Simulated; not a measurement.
The numbers below are computed, except where a source is named.
Pa84+, 7 electrons, occupied as [He] 2s2 2p3.

Level of theory: Dirac Kohn-Sham, XLYP, spin-unpolarised, spherical densities, point nucleus; open shells are shared between the two j in proportion to 2j + 1 (a radial shooting solver on a logarithmic mesh with Libxc functionals).

Energy parts (eV):
total: -403163.70
kinetic: 530348.98
electron-nucleus: -945959.51
Hartree: 16195.59
exchange-correlation: -3748.76

Orbitals (lengths in bohr, moments of r in powers of bohr; <r^-3> diverges for s and p1/2; r(max) is where P^2 peaks):
orbital  occ.  eigenvalue (eV)      <r>  <r^-3>    r(max)
1s1/2       2        -123147.4  0.01383       -  0.008261
2s1/2       2        -30181.10  0.05596       -   0.04855
2p1/2       1        -29704.94  0.04517       -   0.03457
2p3/2       2        -25821.74  0.05467   36570   0.04304

The highest occupied level is 2p3/2 at -25822 eV. For comparison, the ionisation energy in NIST's Atomic Spectra Database is 25970 eV (theoretical). In exact Kohn-Sham theory the highest level is minus the ionisation energy, but local and semilocal functionals leave it too shallow, through self-interaction and a potential that decays too fast; potentials with the right tail come closer. Summed over all electrons, <r^2> = 0.01790 bohr^2, which gives a Langevin (diamagnetic) susceptibility term of -0.0142 x 10^-6 cm^3/mol. The density falls to 0.001 e/bohr^3 at r = 0.25 bohr.

Beside tabulated values, note that spin-unpolarised runs miss the spin-polarisation part of the exchange energy of open shells.

Timing: the calculation behind this took 0.05 s of wall time on one thread (processor not recorded).
